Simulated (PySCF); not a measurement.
Vertical ionisation energy: calculation against experiment

These are calculated values, ωB97X-D3(BJ)/ma-def2-SVP in PySCF (grid level 2) at geometries from PBE0-D3(BJ)/def2-SVP.

```csv
molecule,computed / eV,measured / eV,difference
"allylbenzene, C=CCc1ccccc1 (C9H10)",8.97,9.16,-0.19
"pentafluorophenol, Oc1c(F)c(F)c(F)c(F)c1F (C6HF5O)",9.65,9.37,0.28
"m-tolunitrile, Cc1cccc(C#N)c1 (C8H7N)",9.60,9.37,0.23
"4-chlorobenzotrifluoride, FC(F)(F)c1ccc(Cl)cc1 (C7H4ClF3)",9.82,9.68,0.14
"benzotrifluoride, FC(F)(F)c1ccccc1 (C7H5F3)",9.96,9.86,0.10
FC(F)(F)Oc1ccccc1 (C7H5F3O),9.75,10.00,-0.25
CP(C(F)(F)F)C(F)(F)F (C3H3F6P),10.85,10.80,0.05
"1,1,1,3,3,3-hexafluoro-2-propanol, OC(C(F)(F)F)C(F)(F)F (C3H2F6O)",12.48,12.23,0.25
```

Measured values: NIST Chemistry WebBook, evaluated or the median of agreeing entries (photoelectron band maxima). Mean signed difference 0.07 eV, mean absolute 0.19 eV, over these rows.

Problem. What do calculation and experiment give for 4-bromobenzonitrile, `N#Cc1ccc(Br)cc1` (C7H4BrN)?

Solution. Computed 9.66 eV, measured 9.54 eV.

Run times: 9 timed runs behind this (inputs of 12 to 19 atoms) took 26 to 69 min of wall time each (median 54 min), on one thread of various AMD EPYC, Arm Neoverse and Intel Xeon processors. The hosts were shared with other jobs.
